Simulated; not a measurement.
A made-up structure of CH₅BSi₂, singlet:

| atom | x (Å) | y (Å) | z (Å) |
| --- | --- | --- | --- |
| Si1 | 0.8245 | 1.3900 | -1.2566 |
| C2 | 0.2273 | 0.2619 | -0.0567 |
| B3 | 1.2731 | 1.0982 | 0.5614 |
| Si4 | -0.9076 | -1.1156 | 0.3942 |
| H5 | 0.3694 | 1.5062 | -2.6707 |
| H6 | -0.3377 | 0.0864 | 0.8909 |
| H7 | -2.3182 | -0.6926 | 0.1811 |
| H8 | -0.6405 | -2.2904 | -0.4790 |
| H9 | -0.7481 | -1.5345 | 1.8125 |

It is relaxed with PBE-D4/def2-SVP and then PBE0-D4/def2-TZVP. Atoms count as bonded within 1.22 times the sum of their covalent radii (H–H: 0.88 Å). The end point is not checked to be a true minimum.

Q: Does its bonding change? (A judgement: the text doesn't fix the answer.)

A: By the calculation: Yes. Formed: none; broken: Si1–C2, Si4–H6.

Where it ends: The first stage lowers the energy by 4.61 eV in 22 steps. It ends as CH₅BSi₂ ([SiH][B][CH][SiH3]):
Si1  (1.473, 0.888, -2.203)
C2  (-0.508, 0.443, 0.429)
B3  (0.323, 0.741, -0.648)
Si4  (-0.950, -1.351, 0.606)
H5  (1.526, 2.387, -1.914)
H6  (-0.905, 1.151, 1.150)
H7  (-2.424, -1.542, 0.521)
H8  (-0.300, -2.128, -0.482)
H9  (-0.491, -1.881, 1.919)
(Å)

Labels in which every atom is bracketed show which atoms are joined, not bond orders.

For scale, one of the runs: PBE0-D4/def2-TZVP relaxation, 166 basis functions, launched by `dft run in.yaml --threads 2 --pin off --events-out ev --progress --plain --max-ram 4352MiB`. The run took about 41 s on 2 CPU threads of an Arm Neoverse V1 (shared host).
